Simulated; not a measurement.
`BC=S` + `[OH][GeH3]` → `B[O][GeH3]` + `C=S` at 298.15 K and 1 bar (ligand exchange at a B–C bond).

Computed with an electronic-structure code on PBE0-D4/def2-TZVP structures; ΔE is electronic, products minus reactants. CBS: MP2 limit from def2 TZ/QZ plus the TZ coupled-cluster correction, frozen cores. This one scheme is used for every species. For Ge outer-core shells are correlated without core-valence functions, which leaves a few kJ/mol of doubt a bond. Scalar relativity is left out up to krypton. Close contacts that the SMILES don't draw, and that count in the energies: S···B 2.17 Å in `BC=S`.

| species | CCSD(T)/CBS energy (Eh) | H − E (kJ/mol) | S (J/(mol·K)) |
| --- | --- | --- | --- |
| `BC=S` | -462.37211 | 108.7 | 267.0 |
| `[OH][GeH3]` | -2153.69723 | 109.3 | 272.0 |
| `B[O][GeH3]` | -2179.12438 | 144.5 | 304.9 |
| `C=S` | -436.98974 | 75.3 | 230.7 |

H − E and S are ideal-gas, rigid-rotor, harmonic terms from PBE0-D4/def2-TZVP. 1 Eh = 2625.50 kJ/mol, R = 8.31446 J/(mol·K).

**Question.** By hand: ΔE, ΔH, ΔS and ΔG.

**Answer.** ΔE = (-2179.12438) + (-436.98974) − (-462.37211) − (-2153.69723) = -0.04478 Eh = -117.6 kJ/mol. Δ(H − E) = 144.5 + 75.3 − 108.7 − 109.3 = 1.8, so ΔH = -115.8 kJ/mol. ΔS = 304.9 + 230.7 − 267.0 − 272.0 = -3.4 J/(mol·K). ΔG = -115.8 − 298.15 × (-3.4)/1000 = -114.8 kJ/mol.

**Question.** By hand: the equilibrium constant, and the temperature at which ΔG would vanish if ΔH and ΔS stayed fixed.

**Answer.** log₁₀ K = −ΔG/(RT ln 10) = 20.1. ΔG = 0 at ΔH/ΔS = 34059 K, far beyond where these terms or the molecules hold.

The number of gas molecules stays the same, so ΔS is small and ΔH decides. A doubt of 5 kJ/mol in ΔE shifts log₁₀ K by 0.9 here. These are equilibria of isolated gas molecules and say nothing of rates. Largest T1 diagnostic: 0.021 (customary marks: 0.02 for closed shells, 0.045 for open ones).

Wall-clock times of runs on species here (4 to 8 atoms): PBE0-D4/def2-TZVP relaxation (4 runs), 2.2 to 29 s each; PBE0-D4/def2-TZVP vibrational analysis (4 runs), 11 to 89 s each. They ran on 2 to 4 threads of Arm Neoverse V1 or Intel Xeon 6975P-C. The hosts were shared, and the program was a development build.
